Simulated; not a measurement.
Values are calculated unless marked as measured or tabulated.
All-electron atom: Th81+ in [He] 2s2 2p5. Code: a radial shooting solver on a logarithmic mesh with Libxc functionals. Model: non-relativistic Kohn-Sham, TPSS, spin-polarised, spherical densities, point nucleus; open shells are filled with parallel spins first (spin-orbit coupling, left out, can overturn this in heavy ions); meta-GGA in the generalised Kohn-Sham scheme; relativity is left out, which matters for an element this heavy.

Unscreened Slater integrals over Kohn-Sham orbitals (eV). They are taken over the spin-up orbitals. Empty in this configuration: 3s.

F0(2p,2p): 425.83
F2(2p,2p): 205.13
F0(2p,2s): 382.51
G1(2p,2s): 210.77
F0(2p,1s): 572.11
G1(2p,1s): 114.87
F0(2p,3s): 200.98
G1(2p,3s): 21.597
F0(2s,2s): 356.06
F0(2s,1s): 497.41
G0(2s,1s): 50.548
F0(2s,3s): 195.30
G0(2s,3s): 17.084
F0(1s,1s): 1520.9
F0(1s,3s): 230.01
G0(1s,3s): 12.732
F0(3s,3s): 153.76

Derived for the open shells (J is the average intra-shell exchange parameter used in DFT+U). 2p: J = F2/5 = 41.03 eV.

The run behind this took 0.07 s of wall time on one thread (processor not recorded).
